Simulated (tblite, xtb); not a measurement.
H4As2F4Ga2, singlet, at a GFN2-xTB geometry (such geometries of metal compounds can be far from the true shape). Base run: GFN1-xTB (xtb).

Geometry (Å):
```xyz
12

Ga     1.2653     1.1731     0.5415
Ga    -0.9608    -1.0896    -0.4109
As     0.3220     3.3306     0.0744
H     -0.2228     3.3637     1.4817
H     -0.9098     2.6147    -0.3857
F      2.7389     0.4141     1.1768
F      0.7215    -0.1148    -1.0686
As    -0.8460    -3.4743    -0.4183
H     -1.5521    -3.4768     0.9149
H      0.4726    -3.3599     0.2891
F     -0.1981    -0.1482     1.2737
F     -2.1441     0.1837    -0.8264
```
Charge 0, spin multiplicity 1.
All else is at xtb's defaults.
Base energy -30.34509 Eh.

Programs used: tblite, xtb; a row that names a program was run with it.

The base run was repeated with changes; each row names its change, and settings that it needs were set with it.

```tsv
change	ΔE vs base (kJ/mol)	HOMO-LUMO gap (eV)	dipole (D)	G_solv (kcal/mol)	SCF cycles
base	0.00	3.97	1.61	-	11
alpb = methanol	-56.1	4.01	1.95	-14.53	11
acc = 30	0.00	3.97	1.61	-	9
gbsa = methanol	(withheld)	(withheld)	(withheld)	(withheld)	11
etemp = 1000	0.00	3.97	1.61	-	11
program = tblite; method = gfn1; option = (--etemp, 2000)	0.02	-	-	-	-
program = tblite; method = gfn1; option = (--guess, eeq)	0.02	-	-	-	-
alpb = dmf	(withheld)	(withheld)	(withheld)	(withheld)	11
etemp = 10000	-99.1	4.06	1.39	-	13
```

Problem. Fill in the missing entries.

Solution. 
- gbsa = methanol, ΔE vs base (kJ/mol): -70.2
- gbsa = methanol, HOMO-LUMO gap (eV): 4.04
- gbsa = methanol, dipole (D): 2.18
- gbsa = methanol, G_solv (kcal/mol): -19.99
- alpb = dmf, ΔE vs base (kJ/mol): -46.1
- alpb = dmf, HOMO-LUMO gap (eV): 3.98
- alpb = dmf, dipole (D): 1.72
- alpb = dmf, G_solv (kcal/mol): -11.12

ALPB and GBSA are two models with their own fitted parameters for each solvent, which aren't always the measured dielectric constant.
